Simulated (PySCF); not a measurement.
# How the method moves the HOMO and LUMO of metadifluorobenzene

Metadifluorobenzene, C₆H₄F₂.
Structure used (PBE0-D3(BJ)/def2-SVP), in Å, numbered top down from 1:
```
atom  x, y, z in Å
F1    -1.686   -2.000   -0.228
C2    -0.873   -0.953   -0.114
C3     0.497   -1.164   -0.005
C4     1.333   -0.055    0.115
C5     0.815    1.238    0.125
C6    -0.561    1.403    0.011
F7    -1.069    2.631    0.015
C8    -1.427    0.322   -0.109
H9     0.885   -2.183   -0.014
H10    2.411   -0.203    0.203
H11    1.454    2.118    0.217
H12   -2.503    0.470   -0.196
```

Basis pcSseg-1 throughout (PySCF), one geometry. Geometry: PBE0-D3(BJ)/def2-SVP; no solvent, vibrations or thermal averaging.

Question: How do the orbital energies, the gap and the dipole change with the method?

Answer: 
```
   method                    kind  HOMO (eV)  LUMO (eV)  gap (eV)  μ (D)  SCF cycles
     BLYP                     GGA      -6.08      -1.37      4.71   1.25          14
      PBE                     GGA      -6.26      -1.53      4.73   1.22          14
      KT3                     GGA      -6.27      -1.46      4.80   1.25          16
      LDA                     LDA      -6.49      -1.80      4.70   1.30          14
     PBE0           global hybrid      -7.39      -0.68      6.71   1.42          14
CAM-B3LYP  range-separated hybrid      -8.62       0.42      9.03   1.47          13
  wB97X-D  range-separated hybrid      -9.19       1.04     10.23   1.47          13
  LC-wPBE  range-separated hybrid      -9.90       1.42     11.32   1.46          14
```

The HOMO spans 3.82 eV, from BLYP down to LC-wPBE, and the gap runs from 4.70 eV (LDA) to 11.32 eV (LC-wPBE). The dipole ranges from 1.22 D (PBE) to 1.47 D (wB97X-D). This basis has no diffuse functions.

Reference dipole: 1.58 D (measured, gas; NIST CCCBDB Release 22 (SRD 101), experimental dipoles); nearest here: wB97X-D (1.47 D) and CAM-B3LYP (1.47 D). 

The vertical ΔSCF ionisation energy at PBE0/def2-SVPD is 9.40 eV; −ε(HOMO) comes closest to it with wB97X-D (9.19 eV).

Timing: 9 timed runs behind this (inputs of 12 atoms) took 15 to 78 s of wall time each (median 19 s), on one thread (processor not recorded). Among them: PBE0/pcSseg-1 NMR shielding, 15 s; BLYP/pcSseg-1 NMR shielding, 17 s; PBE/pcSseg-1 NMR shielding, 18 s; LC-wPBE/pcSseg-1 NMR shielding, 22 s; LDA/pcSseg-1 NMR shielding, 23 s; TDDFT PBE0/def2-SVPD, 78 s. This isn't a like-for-like benchmark.
